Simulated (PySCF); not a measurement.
## Predicted spectroscopic data

Rapidly exchanging positions averaged, gas phase, relativity neglected, single conformer. σ from GIAO-PBE0/pcSseg-1; structure optimised with GFN2-xTB; B3LYP/pcJ-1 coupling constants (spin–dipole term left out of most H,H and C,H couplings); PySCF 2.14.0 with density-fitted response routines.

Scale: ¹H (σref 31.72) and ¹³C (σref 186.93) vs TMS (reference shieldings calculated alike). Multiplet labels drop J under 1 Hz and among equivalent protons, and merge close values. Unscaled 3J(H,H) run several per cent high. Splittings of carbon signals by F and P are missing where no couplings were computed. Where no couplings were computed, multiplicities follow the n + 1 count of equivalent neighbours, and m marks all less simple cases (inequivalent or close neighbours, rings, F or P nearby). Acid and N–H amide carbonyl carbons lie up to 10 ppm further downfield in solution (hydrogen bonding). Shifts are as computed. Against solution values, carbons near 30 ppm lie about +3 ppm off and those near 130 ppm about +5 ppm. Of 1211 compounds with measured shifts, 218 miss one by over three times the rms of a fit or turn the order of signals round; such compounds aren't used in these exercises. OH and NH positions are gas-phase values without hydrogen bonding to other molecules.

Compound 1 (C₉H₁₁P). ¹H NMR (400 MHz, computed): δ 9.16 (m, 1H), 7.72 (m, 2H), 7.46 (m, 2H), 2.55 (m, 3H), 2.51 (s, 3H). ¹³C{¹H} NMR (computed): δ 207.4, 150.1, 144.1, 136.8, 134.1, 26.0, 24.0. Structure: `C/C=P/c1ccc(C)cc1`.

Compound 2 (C₄H₆O₂). ¹H NMR (400 MHz, computed): δ 6.08 (br s, 1H), 1.65 (tt, J = 9.0, 5.2 Hz, 1H), 1.02 (m, 2H), 0.90 (m, 2H). ¹³C{¹H} NMR (computed): δ 180.6, 13.6, 11.8. Structure: cyclopropanecarboxylic acid.

Wall time of the runs: B3LYP/pcJ-1 indirect spin-spin coupling (12 atoms), 23 s; PBE0/pcSseg-1 NMR shielding (2 runs, 12 to 21 atoms), 11 to 48 s each. They ran on one thread of Intel Xeon 6975P-C (where recorded). The times give a sense of scale, and aren't a controlled comparison. Some hosts were shared with other jobs.
